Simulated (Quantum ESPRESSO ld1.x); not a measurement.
Question: These are the eigenvalues of the occupied orbitals of an atom or ion with whole-number occupations (eV). Calculated with ld1.x of Quantum ESPRESSO 7.5: non-relativistic Kohn-Sham, LDA (Slater exchange, VWN5 correlation), spin-unpolarised, spherical densities, point nucleus.

orbital  eigenvalue
1s       -91830.949
2s       -17768.036
2p       -17246.905
3s        -6130.797
3p        -5887.005
3d        -5438.765
4s        -2940.761
4p        -2830.633
4d        -2635.248

Which element is it, and in what charge state? The configuration may be excited.

Answer: Z = 87, francium, charge +49: Fr49+ in [Kr] 4d2. The list shows which subshells hold electrons but not how many an open one holds; the 1s level, -3374.7 hartree, gives Z - s = 82.2 by -(Z - s)^2/2, which with screening narrows Z to a few neighbours, and the depths of the outer levels then fix element, charge and occupations together.

The calculation behind this took 1.4 s of wall time on one thread (processor not recorded).
